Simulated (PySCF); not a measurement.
**TPSS on Np(2+) (neptunium, charge +2)**

Configuration: [Rn] 5f5, one real determinant. Computed with PySCF 2.14 in ANO-RCC-VTZP, with scalar relativity by spin-free X2C-1e.

```json
{
 "Total energy": "-28773.47 hartree",
 "One-electron energy": "-39000.88 hartree",
 "Hartree (Coulomb) energy": "10722.54 hartree",
 "Exchange-correlation energy": "-495.14 hartree",
 "⟨S²⟩": "8.7523",
 "⟨L²⟩": "24.017",
 "Sum of ⟨r⟩": "49.31 bohr",
 "Sum of ⟨r²⟩": "57.40 bohr²",
 "Traceless quadrupole moment −½Σ⟨3z² − r²⟩ along its main axis": "0.574 e·bohr²",
 "Langevin diamagnetic susceptibility": "-45.5 ×10⁻⁶ cm³/mol",
 "Time after the integrals": "roughly 18 core-seconds"
}
```

```json
{"shell": "1s α", "electrons": "1", "mean orbital energy (eV)": "-118531.1", "spread (eV)": "0", "rms radius, mean of both spins (bohr)": "0.0150"}
{"shell": "1s β", "electrons": "1", "mean orbital energy (eV)": "-118531.0", "spread (eV)": "0", "rms radius, mean of both spins (bohr)": "0.0150"}
{"shell": "2s α", "electrons": "1", "mean orbital energy (eV)": "-22255.3", "spread (eV)": "0", "rms radius, mean of both spins (bohr)": "0.0609"}
{"shell": "2s β", "electrons": "1", "mean orbital energy (eV)": "-22255.3", "spread (eV)": "0", "rms radius, mean of both spins (bohr)": "0.0609"}
{"shell": "2p α", "electrons": "3", "mean orbital energy (eV)": "-18587.4", "spread (eV)": "0.069", "rms radius, mean of both spins (bohr)": "0.0575"}
{"shell": "2p β", "electrons": "3", "mean orbital energy (eV)": "-18587.3", "spread (eV)": "0.070", "rms radius, mean of both spins (bohr)": "0.0575"}
{"shell": "3s α", "electrons": "1", "mean orbital energy (eV)": "-5650.5", "spread (eV)": "0", "rms radius, mean of both spins (bohr)": "0.155"}
{"shell": "3s β", "electrons": "1", "mean orbital energy (eV)": "-5650.2", "spread (eV)": "0", "rms radius, mean of both spins (bohr)": "0.155"}
{"shell": "3p α", "electrons": "3", "mean orbital energy (eV)": "-4628.5", "spread (eV)": "0.265", "rms radius, mean of both spins (bohr)": "0.160"}
{"shell": "3p β", "electrons": "3", "mean orbital energy (eV)": "-4628.1", "spread (eV)": "0.334", "rms radius, mean of both spins (bohr)": "0.160"}
{"shell": "3d α", "electrons": "5", "mean orbital energy (eV)": "-3686.1", "spread (eV)": "0.238", "rms radius, mean of both spins (bohr)": "0.147"}
{"shell": "3d β", "electrons": "5", "mean orbital energy (eV)": "-3685.7", "spread (eV)": "0.328", "rms radius, mean of both spins (bohr)": "0.147"}
{"shell": "4s α", "electrons": "1", "mean orbital energy (eV)": "-1458.2", "spread (eV)": "0", "rms radius, mean of both spins (bohr)": "0.335"}
{"shell": "4s β", "electrons": "1", "mean orbital energy (eV)": "-1458.0", "spread (eV)": "0", "rms radius, mean of both spins (bohr)": "0.335"}
{"shell": "4p α", "electrons": "3", "mean orbital energy (eV)": "-1121.8", "spread (eV)": "0.481", "rms radius, mean of both spins (bohr)": "0.360"}
{"shell": "4p β", "electrons": "3", "mean orbital energy (eV)": "-1121.6", "spread (eV)": "0.516", "rms radius, mean of both spins (bohr)": "0.360"}
{"shell": "4d α", "electrons": "5", "mean orbital energy (eV)": "-767.51", "spread (eV)": "0.518", "rms radius, mean of both spins (bohr)": "0.378"}
{"shell": "4d β", "electrons": "5", "mean orbital energy (eV)": "-767.28", "spread (eV)": "0.581", "rms radius, mean of both spins (bohr)": "0.378"}
{"shell": "4f α", "electrons": "7", "mean orbital energy (eV)": "-404.21", "spread (eV)": "0.482", "rms radius, mean of both spins (bohr)": "0.376"}
{"shell": "4f β", "electrons": "7", "mean orbital energy (eV)": "-403.79", "spread (eV)": "0.650", "rms radius, mean of both spins (bohr)": "0.376"}
{"shell": "5s α", "electrons": "1", "mean orbital energy (eV)": "-333.11", "spread (eV)": "0", "rms radius, mean of both spins (bohr)": "0.693"}
{"shell": "5s β", "electrons": "1", "mean orbital energy (eV)": "-331.92", "spread (eV)": "0", "rms radius, mean of both spins (bohr)": "0.693"}
{"shell": "5p α", "electrons": "3", "mean orbital energy (eV)": "-228.48", "spread (eV)": "0.784", "rms radius, mean of both spins (bohr)": "0.778"}
{"shell": "5p β", "electrons": "3", "mean orbital energy (eV)": "-226.72", "spread (eV)": "1.096", "rms radius, mean of both spins (bohr)": "0.778"}
{"shell": "5d α", "electrons": "5", "mean orbital energy (eV)": "-114.22", "spread (eV)": "0.700", "rms radius, mean of both spins (bohr)": "0.923"}
{"shell": "5d β", "electrons": "5", "mean orbital energy (eV)": "-111.71", "spread (eV)": "1.383", "rms radius, mean of both spins (bohr)": "0.923"}
{"shell": "6s α", "electrons": "1", "mean orbital energy (eV)": "-60.909", "spread (eV)": "0", "rms radius, mean of both spins (bohr)": "1.54"}
{"shell": "6s β", "electrons": "1", "mean orbital energy (eV)": "-58.140", "spread (eV)": "0", "rms radius, mean of both spins (bohr)": "1.54"}
{"shell": "6p α", "electrons": "3", "mean orbital energy (eV)": "-36.002", "spread (eV)": "0.408", "rms radius, mean of both spins (bohr)": "1.91"}
{"shell": "6p β", "electrons": "3", "mean orbital energy (eV)": "-33.816", "spread (eV)": "0.854", "rms radius, mean of both spins (bohr)": "1.91"}
{"shell": "5f α", "electrons": "5", "mean orbital energy (eV)": "-15.163", "spread (eV)": "1.024", "rms radius, mean of both spins (bohr)": "1.61"}
```

⟨L²⟩ = 24.02 against 30 for a pure H term, so this real determinant mixes terms. Spin-orbit coupling, absent here, splits the open shell strongly.

Densities and radii are taken from the X2C orbitals without a picture-change correction, which distorts them close to the nucleus.
